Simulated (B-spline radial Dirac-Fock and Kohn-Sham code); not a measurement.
## Bk: non-radiative channels of the N4 vacancy

System: neutral berkelium, 1s2 2s2 2p6 3s2 3p6 3d10 4s2 4p6 4d10 4f14 5s2 5p6 5d10 5f7 6s2 6p6 6d2 7s2 (not the ground configuration).

These are calculated numbers from a radial atomic solver; the model is one-electron (LDA, Dirac) transition rates at Dirac-Fock energies. Kinetic energies are configuration averages from the vacuum level; the two-hole energies are estimated from single-hole states.

```
transition  kinetic energy (eV)  width (meV)  share (%)
   N4-N6O1                 2.08          834       12.1
   N4-N6O2                80.31          754       10.9
   N4-N6O3                160.2          862       12.5
   N4-N6O4                278.1          863       12.5
   N4-N6O5                290.1          898       13.0
   N4-N7O4                292.7          915       13.3
   N4-N6P1                364.2          168        2.4
   N4-N6P2                390.7          130        1.9
   N4-N6P3                405.5          128        1.9
   N4-O4O5                671.8          155        2.3
```

Coster-Kronig rates are the weakest part of this model and often come out 1.5 to 2.5 times too large. Channels within a few eV of threshold rest on estimated energies and may be closed in reality. The listed channels hold 83 % of the non-radiative rate. Summed by principal shells, of 6.89 eV in all: NNO 80.5 %, NOO 10.5 %, NNP 7.6 %, NOP 1.0 %, NNQ 0.4 %.
